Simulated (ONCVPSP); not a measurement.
## Cutoff test, americium, ONCV

| Item | Value |
| --- | --- |
| Element | americium (Am) |
| Generator | ONCVPSP 4.0.1 |
| Type | optimised norm-conserving Vanderbilt (ONCV) |
| Functional | PBE |
| Relativity | scalar-relativistic |
| Frozen core | [Xe] 4f14 5d10 |
| Valence charge | 17 |
| Reference configuration | 5f7 6s2 6p6 7s1.5 (charge +0.5) |
| Partial waves | 6s+7s: rc 2.55 bohr, ncon 4, nbas 8, qcut 5.9 1/bohr, 2 projectors; 6p: rc 2.00 bohr, ncon 3, nbas 8, qcut 3.9 1/bohr, 1 projector; d scattering state at 0.15 Ha: rc 2.40 bohr, ncon 3, nbas 6, qcut 4.6 1/bohr, 2 projectors, debl 1.6 Ha; 5f: rc 1.45 bohr, ncon 4, nbas 9, qcut 10.4 1/bohr, local |
| Local potential | the f channel |
| Core correction | Teter function, fcfact 4, rcfact 1.3 |

In the d channel the program set the typed energies aside and used 0.050, 1.650 Ha.

Task: For each optimised wave give the share of its norm inside rc, the residual kinetic energy above qcut (Ha) and the cutoffs (Ha) for errors of 10, 1, 0.1 and 0.01 mHa per electron.

Result:

| wave | norm inside rc | residual KE | 10 mHa | 1 mHa | 0.1 mHa | 0.01 mHa |
| --- | --- | --- | --- | --- | --- | --- |
| 6s | 0.985 | 2.1e-08 | 6.6 | 9.7 | 11.9 | 13.6 |
| 7s | 0.132 | 6.7e-08 | 5.0 | 9.3 | 12.1 | 14.0 |
| 6p | 0.709 | 1.2e-03 | 3.8 | 8.7 | 55.8 | 103.8 |
| d projector 1 | 0.096 | 1.7e-06 | 3.0 | 4.6 | 5.9 | 7.3 |
| d projector 2 | 0.130 | 7.3e-05 | 4.9 | 6.1 | 8.1 | 25.2 |
| 5f | 0.659 | 5.6e-05 | 40.0 | 46.6 | 53.0 | 143.4 |

The occupied waves need 47 Ha and 56 Ha for 1 and 0.1 mHa. Note: ghosts flagged at negative energy: s at -186.4 eV, p at -81.1 eV; GHOST(+) flagged for d at 76.3 eV. A true bound ghost makes a file unfit for plane-wave use.

Time and hardware: the ONCVPSP run behind this took 5.7 s of wall time on one thread (processor not recorded).
